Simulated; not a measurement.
Consider the redistribution: `C[N](C)[GaH][Br]` + `[Cl][Zn][Cl]` → `[Cl][GaH][Br]` + `C[N](C)[Zn][Cl]`.

Isolated molecules relaxed with PBE0-D4/def2-TZVP; ΔE leaves out vibrations. CCSD(T)/CBS is the MP2 limit (def2-TZVPP, def2-QZVPP) plus CCSD(T) − MP2 in def2-TZVPP, frozen cores. DFT in def2-TZVPP. For Br, Ga outer-core shells are correlated without core-valence functions, which leaves a few kJ/mol of doubt a bond. Scalar relativity is left out up to krypton. Each species was taken in one conformer, which may not be the lowest.

```
       level  ΔE (eV)
      B97M-V     0.56
CAM-B3LYP-D4     0.57
        PBE0     0.55
     LC-ωPBE     0.55
```

What does CCSD(T)/CBS give? (Estimate.)

The program gave: +0.69 eV. The listed levels differ from it by -0.13, -0.12, -0.14, -0.14 eV.

Largest T1 diagnostic among the species: 0.014.

The D4 term adds +0.04 eV with B3LYP and +0.02 eV with PBE0; it sums over pairs of atoms, weighted by their polarisabilities, and B3LYP, whose exchange is more repulsive, gets the larger term. From r2SCAN to r2SCAN0 (25 % exact exchange), in def2-TZVPP and without D4, ΔE moves by +0.04 eV. In def2-TZVPP, CCSD(T) changes the Hartree–Fock value by −0.05 eV (the triples alone add −0.01 eV) and MP2 changes it by −0.07 eV.

B3LYP here is the variant with VWN-RPA as its local correlation; programs differ in this.

CCSD(T)/CBS has its own doubt, a few kJ/mol and more with outer-core shells, so smaller differences from it don't rank the levels.

Wall-clock times of runs on species here (3 to 12 atoms): LC-wPBE/def2-TZVPP single point (3 runs), 0.85 to 17 s each on 2 to 8 threads, plus one NVIDIA H100 GPU for one of the runs; PBE0-D4/def2-TZVP vibrational analysis (3 runs), 5.5 s to 1.9 min each on 2 to 8 threads. The processor was Arm Neoverse V2 (where recorded). Some hosts and some GPUs were shared, so the times are rough. The program was a development build.
